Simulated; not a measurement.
Consider the cleavage of the Si–B bond: `CN([SiH3])B[SiH3]` + `BN[SiH2]Cl` → `BN([SiH3])[SiH2]Cl` + `BN(C)[SiH3]`.

Gas-phase electronic energies from the program, PBE0-D4/def2-TZVP geometries. CCSD(T)/CBS is the MP2 limit (def2-TZVPP, def2-QZVPP) plus CCSD(T) − MP2 in def2-TZVPP, frozen cores. Functionals use def2-TZVPP. Each species was taken in one conformer, which may not be the lowest.

```csv
species,PBE energy (Eh)
`CN([SiH3])B[SiH3]`,-702.30955
`BN[SiH2]Cl`,-832.00137
`BN([SiH3])[SiH2]Cl`,-1122.55809
`BN(C)[SiH3]`,-411.76771
```

Work out ΔE.

ΔE = (-1122.55809) + (-411.76771) − (-702.30955) − (-832.00137) = -0.01488 Eh = -39.1 kJ/mol. CCSD(T)/CBS gives -61.8 kJ/mol.

Largest T1 diagnostic among the species: 0.013.

In def2-TZVPP, CCSD(T) changes the Hartree–Fock value by +14.5 kJ/mol (the triples alone add +1.7 kJ/mol) and MP2 changes it by +5.6 kJ/mol. The D4 term adds −3.7 kJ/mol with B3LYP and −1.9 kJ/mol with PBE0; it sums over pairs of atoms, weighted by their polarisabilities, and B3LYP, whose exchange is more repulsive, gets the larger term.

B3LYP here is the variant with VWN-RPA as its local correlation; programs differ in this.

Wall times of runs on species here (9 to 15 atoms): PBE0-D4/def2-TZVPP single point (4 runs), 1.6 to 4.9 s each; CCSD(T)/def2-TZVPP single point (4 runs), 32 s to 11 min each. They ran on 2 to 4 threads of AMD EPYC 9R45 or Arm Neoverse V2 (where recorded). Some hosts were shared, so the times are rough. The program was a development build.
